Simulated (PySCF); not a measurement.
NICS in isomers of C9H8FP.

Probes without a nucleus sit at each ring's centroid and 1 Å off its mean plane on both sides; NICS is minus the shielding there, NICSzz its component along the normal. Level: GIAO PBE0/pcSseg-1 (PySCF, non-relativistic, gas phase) on the GFN2-xTB geometries, one conformer each. Atom numbers follow the mapped SMILES.

Question: Order these rings by mean NICS(1)zz, lowest (most negative) first (ppm).
A. ring C5–C6–C7–C8–C9–C11 in `[CH2:1]=[CH:2]/[CH:3]=[P:4]\[c:5]1[cH:6][cH:7][cH:8][c:9]([F:10])[cH:11]1`
B. ring C5–C6–C7–C8–C9–C11 in `[CH3:1][C:2]#[C:3][PH:4][c:5]1[cH:6][cH:7][cH:8][c:9]([F:10])[cH:11]1`
C. ring C2–C3–P5–C6–C11 in `[CH3:1][c:2]1[c:3]([F:4])[pH:5][c:6]2[cH:7][cH:8][cH:9][cH:10][c:11]12`
D. ring C6–C7–C8–C9–C10–C11 in `[CH2:1]=[CH:2]/[P:3]=[C:4](\[F:5])[c:6]1[cH:7][cH:8][cH:9][cH:10][cH:11]1`

Answer: A (-27.5), B (-26.4), D (-25.2), C (-2.5).

```json
{"SMILES": "C=C/C=P\\c1cccc(F)c1", "ring": "6-membered carbocycle; formal bonds all aromatic", "NICS(0)": "-9.5", "NICS(1)": "-10.8", "NICS(1)zz": "-27.5", "HOMA": "0.99", "rms pucker (Å)": "0.01", "ring atoms with four or more neighbours": "0"}
{"SMILES": "CC#CPc1cccc(F)c1", "ring": "6-membered carbocycle; formal bonds all aromatic", "NICS(0)": "-9.5", "NICS(1)": "-10.9", "NICS(1)zz": "-26.4", "HOMA": "0.99", "rms pucker (Å)": "0.01", "ring atoms with four or more neighbours": "0"}
{"SMILES": "C=C/P=C(\\F)c1ccccc1", "ring": "6-membered carbocycle; formal bonds all aromatic", "NICS(0)": "-7.4", "NICS(1)": "-10.3", "NICS(1)zz": "-25.2", "HOMA": "0.98", "rms pucker (Å)": "0.00", "ring atoms with four or more neighbours": "0"}
{"SMILES": "Cc1c(F)[pH]c2ccccc12", "ring": "5-membered ring with P; bonds drawn aromatic by RDKit's count", "NICS(0)": "-2.8", "NICS(1)": "-3.8", "NICS(1)zz": "-2.5", "HOMA": "-0.06", "rms pucker (Å)": "0.03", "ring atoms with four or more neighbours": "0"}
```

NICS(0) ties some rings at the printed digit and otherwise keeps the order. The isotropic NICS(1) gives another order. Over the 4 rings with a HOMA value its correlation coefficient with NICS(1)zz is -1.00. HOMA uses Krygowski's 1993 parameters. NICS(1) and NICS(1)zz are means over the two faces.

Cost: 4 timed runs behind this (PBE0/pcSseg-1 NMR shielding; inputs of 19 atoms) needed 64 s to 2.4 min of wall time each, on one thread of Arm Neoverse N1 or Arm Neoverse V1 (where recorded). Some hosts were shared with other jobs, which can slow a run.
